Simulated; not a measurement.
Input:

Input:
```yaml
crystal:
  periodic: [false, false, false]
  atoms:
    - {symbol: C, position_ang: [-1.47973244, 0.22493422, 0.26101018]}
    - {symbol: C, position_ang: [-0.56098924, -1.01898800, 0.19789794]}
    - {symbol: C, position_ang: [0.66397560, -0.08284509, 0.24969577]}
    - {symbol: C, position_ang: [-0.28337810, 1.10566747, -0.16997662]}
    - {symbol: N, position_ang: [1.76012781, -0.36693443, -0.60188157]}
    - {symbol: H, position_ang: [-1.79594478, 0.44810131, 1.28030313]}
    - {symbol: H, position_ang: [-2.35483935, 0.23384940, -0.38659747]}
    - {symbol: H, position_ang: [-0.60627575, -1.51340643, -0.77285418]}
    - {symbol: H, position_ang: [-0.65838634, -1.76518574, 0.98554303]}
    - {symbol: H, position_ang: [0.99352857, 0.08912077, 1.28489338]}
    - {symbol: H, position_ang: [-0.12850974, 2.06102873, 0.32922673]}
    - {symbol: H, position_ang: [-0.25073914, 1.24936067, -1.24984252]}
    - {symbol: H, position_ang: [2.44101704, 0.39306058, -0.48926457]}
basis:
  gaussian:
    orbitals: def2-TZVPD
hamiltonian:
  xc: {name: PBE-QIDH}
magnetization: {spin_polarized: true, initial_magnetization: 1}
correlation: {electrons: outside_noble_gas}
```

### Question
What final total energy does it print?

### Answer
-211.68290 Eh (PBE-QIDH/def2-TZVPD). The basis has 257 functions.

It need not be the lowest isomer of its formula.
